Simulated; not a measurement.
Ideal-gas functions of C₂H₄SSeSi, SMILES `SC1=C[Se][SiH2]1` at 298.15 K and 1 bar, from a frequency run at PBE0-D4/def2-TZVP.

Molar mass 167.17 g/mol, point group C1 (symmetry number 1), electronic degeneracy 1, moments of inertia 96.062, 487.531, 576.484 u Å². Harmonic wavenumbers (cm⁻¹, unscaled): 123, 163, 213, 265, 313, 385, 534, 544, 641, 683, 755, 858, 934, 953, 1008, 1208, 1570, 2231, 2246, 2703, 3176.

Use S(trans) = R[1.5 ln M + 2.5 ln T − 1.1517]; rotational temperatures θ = 24.2544 K / I; S(rot) = R[ln(√π/σ · √(T³/θAθBθC)) + 1.5]; for each mode x = 1.438777 ν̃/T, S = R[x/(eˣ − 1) − ln(1 − e⁻ˣ)] and H = RT x/(eˣ − 1); 1 cm⁻¹ = 0.0119627 kJ/mol; R = 8.31446 J/(mol·K).

Q: By hand: the entropy, in J/(mol·K).

A: Translation 172.7. Rotation: θ = 0.2525, 0.0497, 0.0421 K, giving 119.7. Vibration, mode by mode: 12.77, 10.52, 8.44, 6.81, 5.63, 4.27, 2.42, 2.33, 1.61, 1.37, 1.03, 0.69, 0.51, 0.47, 0.38, 0.17, 0.04, 0.00, 0.00, 0.00, 0.00, in all 59.5. Electronic 0.0. Sum 351.9 J/(mol·K).

Q: By hand: H − E and G − E in kJ/mol, counted from the electronic energy.

A: Zero-point energy ½ × 21506 × 0.0119627 = 128.6; thermal vibration 10.5; translation, rotation and pV give 4 RT = 9.9. H − E = 149.0 kJ/mol, and G − E = 149.0 − 298.15 × 351.9/1000 = 44.1 kJ/mol.

Vibration gives 17 % of the entropy, 12.8 J/(mol·K) of it from the mode under 150 cm⁻¹: soft modes count most, and the harmonic formula is weakest for them. The sum counts one conformer and one mirror image; others add a mixing term.

Wall times of runs on this molecule (9 atoms): PBE0-D4/def2-TZVP relaxation, 40 s; PBE0-D4/def2-TZVP vibrational analysis, 5.2 min. They ran on 4 threads of Intel Xeon Platinum 8259CL. The hosts were shared, and the program was a development build.
